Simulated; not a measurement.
Values are calculated unless marked as measured or tabulated.
Species: Ge2+. Configuration: [Ne] 3s2 3p4 3d10 4s2 4d2 (not the ground configuration). Code: a radial shooting solver on a logarithmic mesh with Libxc functionals. Model: scalar-relativistic Kohn-Sham, exchange-only r2SCAN, spin-unpolarised, spherical densities, finite nucleus; meta-GGA in the generalised Kohn-Sham scheme; Fermi nuclear charge, rms radius 4.0742 fm.

Normalised radial functions P(r) = r R(r), r in bohr:

```
   r/bohr * 3p (the largest magnitude, 1.37, reaches the edge; | marks zero)
  0.00237                             *
 0.002737                             *
 0.003135                             *
 0.003592                             *
 0.004148                             *
 0.004753                             *
 0.005489                             *
 0.006289                             *
 0.007205                             *
 0.008321                             *
 0.009533                             |*
  0.01101                             |*
  0.01261                             |*
  0.01445                             |*
  0.01669                             | *
  0.01912                             | *
  0.02208                             |  *
   0.0253                             |  *
  0.02898                             |   *
  0.03347                             |    *
  0.03835                             |     *
  0.04429                             |      *
  0.05074                             |        *
  0.05813                             |         *
  0.06714                             |          *
  0.07692                             |            *
  0.08883                             |             *
   0.1018                             |             *
   0.1166                             |             *
   0.1347                             |             *
   0.1543                             |           *
   0.1768                             |        *
   0.2041                             |   *
   0.2339                            *|
   0.2701                      *      |
   0.3094                *            |
   0.3545           *                 |
   0.4094      *                      |
   0.4691   *                         |
   0.5417  *                          |
   0.6206   *                         |
    0.711      *                      |
   0.8212          *                  |
   0.9408              *              |
    1.087                   *         |
    1.245                      *      |
    1.426                         *   |
    1.647                           * |
    1.887                            *|
    2.179                             *
    2.497                             *
     2.86                             *
    3.304                             *
    3.785                             *
    4.371                             *
    5.008                             *
    5.737                             *
    6.626                             *
    7.591                             *
    8.767                             *
    10.04                             *
```

3p: eigenvalue -169.50 eV, 1 radial node at r = 0.230 bohr, <r> = 0.630 bohr, 90 % of the charge inside 0.960 bohr.

Run time: the run behind this needed 0.1 s on one thread (processor not recorded).
